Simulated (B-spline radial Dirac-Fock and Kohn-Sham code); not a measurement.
## Sg⁹⁰⁺: scattering cross sections and density moments

System: seaborgium as Sg⁹⁰⁺, configuration 1s2 2s2 2p6 3s2 3p4 (predicted ground configuration).

These are calculated numbers from a radial atomic solver; the model is Dirac-Fock densities.

| Quantity | Value |
| --- | --- |
| Sum of ⟨r⟩ | 1.051 bohr |
| Sum of ⟨r²⟩ | 0.1099 bohr² |
| Sum of ⟨1/r⟩ | 692.22 per bohr |
| Langevin diamagnetic susceptibility | -0.0870 × 10⁻⁶ cm³/mol |
| Lamb shielding (α²/3)Σ⟨1/r⟩ | 12290 ppm |

Coherent scattering is the Thomson cross section weighted by f₀², without anomalous dispersion; incoherent scattering is Klein-Nishina weighted by S. The Lamb formula is the non-relativistic shielding expression. Electron correlation is left out. A dash stands where the photon energy is too low for the impulse approximation behind that column.

```
hν (keV)  coherent (b)  incoherent (b)  incoherent per electron (b)
       1         170.2               –                            –
       5         168.9               –                            –
      10         164.9               –                            –
 17.4793         154.7               –                            –
      20         150.4               –                            –
      50         94.84               –                            –
     200         18.65           4.355                        0.272
     500         4.274           3.962                        0.248
```
